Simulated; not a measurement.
Computed with an electronic-structure code on PBE0-D4/def2-TZVP structures; ΔE is electronic, products minus reactants. CCSD(T)/CBS is the MP2 limit (def2-TZVPP, def2-QZVPP) plus CCSD(T) − MP2 in def2-TZVPP, frozen cores. This one scheme is used for every species. One conformer a species, not always the lowest.

Consider the ligand exchange at the Al–C bond: `[BH2][Al]([NH2])[C](=C)Cl` + NH₃ → `[BH2][Al]([NH2])[NH2]` + `C=CCl`.

| species | CCSD(T)/def2-TZVPP energy (Eh) |
| --- | --- |
| `[BH2][Al]([NH2])[C](=C)Cl` | -860.83975 |
| NH₃ | -56.47595 |
| `[BH2][Al]([NH2])[NH2]` | -379.77108 |
| `C=CCl` | -537.56929 |

**Question.** Work out ΔE.

**Answer.** ΔE = (-379.77108) + (-537.56929) − (-860.83975) − (-56.47595) = -0.02467 Eh = -15.5 kcal/mol. CCSD(T)/CBS gives -15.5 kcal/mol.

**Question.** What do rigid-rotor, harmonic-oscillator terms from PBE0-D4/def2-TZVP frequencies (298.15 K, 1 bar) make of the CCSD(T)/CBS value? (Best estimate.)

**Answer.** The program gave: ΔZPE = +0.5 kcal/mol, ΔH = -15.8 kcal/mol, ΔS = -1 J/(mol·K), ΔG = -15.7 kcal/mol. Modes under 50 cm⁻¹ make the entropy rough.

Largest T1 diagnostic among the species: 0.012.

Leaving LDA and LC-ωPBE aside and taking each functional with its dispersion term where it has one, the values, not all of them listed here, spread over 3.0 kcal/mol, from CAM-B3LYP-D4 to revPBE-D4. From BLYP to BHLYP (50 % exact exchange), in def2-TZVPP and without D4, ΔE moves by −0.8 kcal/mol. The D4 term adds +1.8 kcal/mol with B3LYP and +1.0 kcal/mol with PBE0; it sums over pairs of atoms, weighted by their polarisabilities, and B3LYP, whose exchange is more repulsive, gets the larger term.

B3LYP here is the variant with VWN-RPA as its local correlation; programs differ in this.

Wall times of runs on species here (4 to 12 atoms): revPBE-D4/def2-TZVPP single point (4 runs), 0.45 to 21 s each; PBE-D4/def2-TZVPP single point (4 runs), 0.55 to 3.3 s each; MP2/def2-QZVPP single point (2 runs), 23 to 33 s each; PBE0-D4/def2-TZVP vibrational analysis (4 runs), 7.5 s to 3.1 min each. They ran on 2 to 4 threads of various AMD EPYC, Arm Neoverse and Intel Xeon processors (where recorded). Some hosts were shared, so the times are rough. The program was a development build.
